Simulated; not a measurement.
# Nudged elastic band run: C$_{2}$H$_{10}$AlNOSi

Input:

```yaml
crystal:
  periodic: [false, false, false]
  atoms:
    - { symbol: C, position_ang: [-1.03712, -1.647307, -1.518431] }
    - { symbol: Al, position_ang: [-0.798601, -0.747999, 0.197925] }
    - { symbol: "N", position_ang: [0.741909, 0.267672, 0.551539] }
    - { symbol: C, position_ang: [1.831655, -0.003563, 1.443397] }
    - { symbol: Si, position_ang: [0.167855, 1.755067, -0.00137] }
    - { symbol: O, position_ang: [-1.4382, 1.09149, -0.228206] }
    - { symbol: H, position_ang: [-2.110143, -1.838256, -1.747918] }
    - { symbol: H, position_ang: [-0.598487, -1.084192, -2.372657] }
    - { symbol: H, position_ang: [-0.544841, -2.646154, -1.509186] }
    - { symbol: H, position_ang: [-1.454181, -1.363052, 1.531808] }
    - { symbol: H, position_ang: [2.114471, 0.878685, 2.067706] }
    - { symbol: H, position_ang: [1.570404, -0.819566, 2.15753] }
    - { symbol: H, position_ang: [2.760407, -0.330584, 0.9171] }
    - { symbol: H, position_ang: [0.195355, 2.88945, 0.993432] }
    - { symbol: H, position_ang: [0.489212, 2.308874, -1.372053] }
    - { symbol: H, position_ang: [-1.912596, 1.266636, -1.066316] }
basis:
  gaussian: { orbitals: def2-SVP }
hamiltonian:
  xc: lda
neb:
  order_check: false
  images: 5
  f_tol: 0.05
  max_iterations: 60
  initial_path: idpp
  final_atoms:
    - { symbol: C, position_ang: [-0.76584657, -1.93939801, -1.15782159] }
    - { symbol: Al, position_ang: [-1.04136653, -0.50683478, 0.1300283] }
    - { symbol: "N", position_ang: [0.53030113, 0.36808045, 0.67375026] }
    - { symbol: C, position_ang: [1.81890061, -0.17146047, 0.99374031] }
    - { symbol: Si, position_ang: [0.11872887, 1.91914658, 0.15456254] }
    - { symbol: O, position_ang: [-1.31716669, 1.30463123, -0.64496757] }
    - { symbol: H, position_ang: [-1.70828395, -2.21586737, -1.67993892] }
    - { symbol: H, position_ang: [-0.01079093, -1.67031654, -1.92855639] }
    - { symbol: H, position_ang: [-0.40560708, -2.86457862, -0.65306855] }
    - { symbol: H, position_ang: [-2.30374285, -0.54425885, 1.13632342] }
    - { symbol: H, position_ang: [2.02331573, -0.20618477, 2.0912313] }
    - { symbol: H, position_ang: [1.91873479, -1.21886856, 0.62273065] }
    - { symbol: H, position_ang: [2.6589152, 0.40398082, 0.53339824] }
    - { symbol: H, position_ang: [-0.45106715, 2.97736947, 1.07238514] }
    - { symbol: H, position_ang: [1.08197058, 2.57865057, -0.80243401] }
    - { symbol: H, position_ang: [-2.16989615, 1.76310985, -0.49706314] }
```

Launched with:

```bash
$ dft run input.yaml --threads 2 --pin off --max-ram 3072MiB --backend cpu --events-out ev --progress --plain --runs-dir out
```

Output, in part (warnings, iteration lines, the closing report on the highest movable image, with atoms numbered from 0):

```
NEB end point (image 0): max|allowed force component| = 1.315e-2 eV/Å (the criterion of neb.relax_end_points is 1.000e-2)
NEB end point (image 6): max|allowed force component| = 8.867e-3 eV/Å (the criterion of neb.relax_end_points is 1.000e-2)
NEB iter   1: max|band force component| = 8.899e-1 eV/Å  barrier→ = 0.1721 eV  barrier← = 0.1834 eV  Δτ_max = 0.0777 Å  (202 SCF iters)
NEB iter   2: max|band force component| = 4.207e-1 eV/Å  barrier→ = 0.0919 eV  barrier← = 0.1032 eV  CI = image 3  Δτ_max = 0.0366 Å  (155 SCF iters)
NEB iter   3: max|band force component| = 1.356e-1 eV/Å  barrier→ = 0.0805 eV  barrier← = 0.0918 eV  CI = image 3  Δτ_max = 0.0505 Å  (156 SCF iters)
NEB iter   4: max|band force component| = 1.036e-1 eV/Å  barrier→ = 0.0787 eV  barrier← = 0.0900 eV  CI = image 3  Δτ_max = 0.0998 Å  (156 SCF iters)
NEB iter   5: max|band force component| = 1.348e-1 eV/Å  barrier→ = 0.0780 eV  barrier← = 0.0893 eV  CI = image 3  Δτ_max = 0.0237 Å  (153 SCF iters)
NEB iter   6: max|band force component| = 6.433e-2 eV/Å  barrier→ = 0.0778 eV  barrier← = 0.0892 eV  CI = image 3  Δτ_max = 0.0100 Å  (157 SCF iters)
NEB iter   7: max|band force component| = 1.600e-2 eV/Å  barrier→ = 0.0778 eV  barrier← = 0.0891 eV  CI = image 3  Δτ_max = 0.0000 Å  (285 SCF iters)
Total energy: -20133.81238752 eV, -739.9039580533 hartree
Atom 0 at    -1.017413    -1.910437    -1.139552 Å, force    -0.002065     0.000622     0.001480 eV/Å
Atom 1 at    -0.914583    -0.606051     0.304820 Å, force     0.002402     0.001502    -0.001931 eV/Å
Atom 2 at     0.682847     0.368374     0.515967 Å, force     0.003748     0.004990    -0.001039 eV/Å
Atom 3 at     1.941517    -0.014983     1.084198 Å, force    -0.004709     0.001091    -0.001041 eV/Å
Atom 4 at     0.160075     1.854237    -0.088824 Å, force     0.002268    -0.005764     0.002642 eV/Å
Atom 5 at    -1.408327     1.164056    -0.396642 Å, force     0.002399    -0.000562    -0.000607 eV/Å
Atom 6 at    -2.069738    -2.176056    -1.385882 Å, force    -0.000111    -0.001403    -0.001777 eV/Å
Atom 7 at    -0.523291    -1.557165    -2.070795 Å, force    -0.000860     0.001265    -0.000297 eV/Å
Atom 8 at    -0.520224    -2.863431    -0.848701 Å, force     0.000007     0.000474     0.001433 eV/Å
Atom 9 at    -1.781717    -0.854876     1.640479 Å, force    -0.000930     0.000058    -0.000783 eV/Å
Atom 10 at     2.226205     0.581691     1.985671 Å, force    -0.000393     0.000703     0.002074 eV/Å
Atom 11 at     1.922028    -1.076584     1.419247 Å, force    -0.000070    -0.000321     0.000220 eV/Å
Atom 12 at     2.796019     0.060940     0.367702 Å, force     0.000538    -0.001117    -0.001701 eV/Å
Atom 13 at    -0.019542     3.033358     0.840800 Å, force     0.000309     0.000533    -0.000848 eV/Å
Atom 14 at     0.694642     2.383166    -1.401113 Å, force    -0.000276     0.000772     0.000716 eV/Å
Atom 15 at    -2.191400     1.590964    -0.783074 Å, force    -0.002258    -0.002844     0.001457 eV/Å
Dipole moment:    -0.052946     0.534094    -0.301746 e Å
```

The run converged. A vibrational analysis at the climbing image gives one clearly imaginary mode, 255i cm⁻¹, and a faint second one (17i cm⁻¹) that may be numerical noise or a soft torsion: probably a first-order saddle point.

Final band (atoms are numbered from 1 in the order of the input):

| image | path coordinate (Å) | energy (eV) | dihedral Al2–Si5–O6–H16 (°) |
| --- | --- | --- | --- |
| 0 | 0.00 | 0.000 | -126 |
| 1 | 0.59 | 0.011 | -129 |
| 2 | 1.17 | 0.039 | -138 |
| 3 | 1.76 | 0.078 | 180 |
| 4 | 2.40 | 0.029 | 134 |
| 5 | 3.04 | -0.001 | 126 |
| 6 | 3.68 | -0.011 | 125 |

Time of the run: 50 s on 2 threads of Intel(R) Xeon(R) Platinum 8559C (Emerald Rapids), with other jobs on the host, peak memory 0.22 GiB.
